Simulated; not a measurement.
The americium ion Am2+ is in [Rn] 5f7. Calculated with a radial shooting solver on a logarithmic mesh with Libxc functionals: scalar-relativistic Kohn-Sham, LDA (Slater exchange, Perdew-Wang correlation), spin-polarised, spherical densities, finite nucleus; Fermi nuclear charge, rms radius of each element as measured or else 0.836 A^(1/3) + 0.57 fm. Open shells are filled with parallel spins first. One electron is removed from 6p, 5f, 5d, 6s in turn, with full relaxation. Which removal costs least, and what does each cost?

Answer. 5f 24.178 eV; 6p 40.488 eV; 6s 68.566 eV; 5d 130.12 eV. The 5f electron leaves first.

Time and hardware: 5 timed runs behind this took 0.25 to 0.26 s of wall time each (median 0.25 s), on one thread (processor not recorded).
